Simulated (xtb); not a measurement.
C2H (SMILES [C-]#C), charge -1, singlet, geometry from GFN2-xTB.

xtb was given this input:
```
$ xtb mol.xyz --gfn 2 --chrg -1 --alpb cs2 --json

# file mol.xyz
3

C     -0.00000000    -0.00000000    -0.47996454
C      0.00000000     0.00000000     0.74605881
H     -0.00000000    -0.00000000    -1.59656562
```

### Question
What does this run give for the total energy, partial charges in atom order, HOMO-LUMO gap?

### Answer

* **total energy**: -4.868990 Ha
* **partial charges in atom order**: C1 -0.24, C2 -0.53, H3 -0.23
* **HOMO-LUMO gap**: 6.43 eV
